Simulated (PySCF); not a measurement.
Constitutional and geometric isomers with formula C2H2N2. All species are isolated molecules in the gas phase. Strings in code marks are SMILES.

The numbers are results of PBE-D3(BJ)/def2-TZVP // B3LYP-D3(BJ)/def2-TZVP (PySCF), not measurements. Excitations are Tamm–Dancoff values on a coarser integration grid. The basis has no diffuse functions, so Rydberg states are missing or too high.

```
species         T1 excitation (TDA) (eV)  dipole moment (D)  S1 excitation (TDA) (eV)  HOMO (eV)  S1 oscillator strength
--------------  ------------------------  -----------------  ------------------------  ---------  ----------------------
`N(C#N)=C`                          3.31               4.31                      3.83      -7.16                   0.001
`N=C=C=N`                           1.04               0.00                      1.68      -5.09                   0.000
`[H]/N=c1\cn1`                      2.80               3.82                      3.27      -6.01                   0.000
```
